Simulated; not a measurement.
Results of a calculation; reference values are marked as such.
Species: At46+. Configuration: [Kr] 4d3. Code: a radial shooting solver on a logarithmic mesh with Libxc functionals. Model: non-relativistic Kohn-Sham, LDA (Slater exchange, Perdew-Wang correlation), spin-unpolarised, spherical densities, point nucleus; relativity is left out, which matters for an element this heavy.

Radial electron density D(r) = 4 pi r^2 rho(r):

r (bohr)   D(r) (e/bohr)
0.0006734          2.246
0.0007654          2.856
0.0008699          3.625
0.0009887          4.589
0.001124           5.793
0.001277           7.290
0.001452           9.143
0.00165            11.42
0.001875           14.20
0.002131           17.56
0.002422           21.59
0.002753           26.37
0.003129           31.96
0.003556           38.40
0.004042           45.69
0.004593           53.78
0.005221           62.50
0.005934           71.63
0.006744           80.82
0.007665           89.59
0.008711           97.42
0.009901           103.7
0.01125            108.0
0.01279            110.0
0.01454            109.7
0.01652            107.5
0.01878            104.5
0.02134            102.2
0.02426            102.2
0.02757            105.9
0.03133            113.9
0.03561            125.3
0.04047            138.1
0.046              148.8
0.05228            154.0
0.05942            151.9
0.06753            143.3
0.07676            132.5
0.08724            124.9
0.09915            124.7
0.1127             131.4
0.1281             138.9
0.1456             138.5
0.1654             124.5
0.188              99.36
0.2137             72.52
0.2429             54.35
0.2761             48.30
0.3138             48.81
0.3566             46.91
0.4053             38.06
0.4606             24.78
0.5236             12.61
0.595              4.907
0.6763             1.424
0.7686            0.2991
0.8736           0.04388
0.9929          0.004315
1.128          0.0002710

D(r) has 4 maxima, at r = 0.0133, 0.0536, 0.137, 0.321 bohr, and minima at 0.0228, 0.0930, 0.285 bohr, inside which lie 1.91, 11.35, 29.65 electrons.

The calculation behind this took 0.1 s (wall time) on one thread (processor not recorded).
